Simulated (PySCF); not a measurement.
## A ladder of Hamiltonians for Rf¹⁰²⁺ (rutherfordium, charge +102)

Occupied: 1s1/2. Hartree-Fock calculated with PySCF 2.14 in an even-tempered Gaussian basis (18 s from 39 bohr⁻², ratio 2.3; 16 p from 47 bohr⁻², ratio 2.3), Gaussian nucleus throughout. NR is non-relativistic, sf-X2C the spin-free one-electron X2C Hamiltonian, X2C adds the bare one-electron spin-orbit term, X2C-SNSO screens it by Boettger's factors, DC is four-component Dirac-Coulomb, and the Gaunt and Breit terms are added at first order (total energies over the DC spinors, levels after relaxing the spinors in that mean field). QED terms are absent. Levels marked empty are virtual spinors of this ion.

```
Hamiltonian  E (hartree)
         NR  -10749.2123
     sf-X2C  -12952.4634
        X2C  -12952.4634
   X2C-SNSO  -12952.4634
         DC  -12963.6241
   DC+Gaunt  -12944.9814
   DC+Breit  -12944.9814
```

```
   level (eV)         NR     sf-X2C        X2C   X2C-SNSO         DC   DC+Gaunt   DC+Breit
        1s1/2  -145369.3  -174895.8  -174895.8  -174895.8  -175197.5  -174693.1  -174693.1
2s1/2 (empty)   -35667.3   -44942.5   -44942.5   -44942.5   -44986.9   -44924.1   -44932.1
2p1/2 (empty)   -35473.5   -38616.9   -44739.1   -44652.1   -44654.0   -44525.4   -44539.8
2p3/2 (empty)   -35473.5   -38616.9   -36742.8   -36758.8   -36776.8   -36726.5   -36741.1
3s1/2 (empty)   -15802.7   -18959.2   -18959.2   -18959.2   -18971.7   -18954.8   -18957.1
```

**Question.** How large are the two-electron picture-change error of X2C and the Breit correction in the total energy?

**Answer.** X2C-1e lies 11.1607 hartree above Dirac-Coulomb; Gaunt adds 18.6427 and the full Breit term 18.6427 hartree.

| interval (eV) | X2C | X2C-SNSO | DC | DC+Gaunt | DC+Breit |
| --- | --- | --- | --- | --- | --- |
| 2p3/2 − 2p1/2 | 7996 | 7893 | 7877 | 7799 | 7799 |

Weight of the small component: 1s1/2 0.172, 2s1/2 0.0440, 2p1/2 0.0440, 2p3/2 0.0361, 3s1/2 0.0186.

Koopmans' value for the highest occupied level at DC+Breit: 174693.1 eV, against an ionisation energy of 174265 ± 9 eV (theoretical estimate listed by NIST; NIST Atomic Spectra Database, ionization energies); the former lacks relaxation, correlation, QED and recoil.

The whole ladder took 140 s of wall time on 1 thread of Neoverse-N1 (shared host), launched as `OMP_NUM_THREADS=1 python relrun2.py TASK.json OUT` (a driver that calls PySCF for each Hamiltonian).
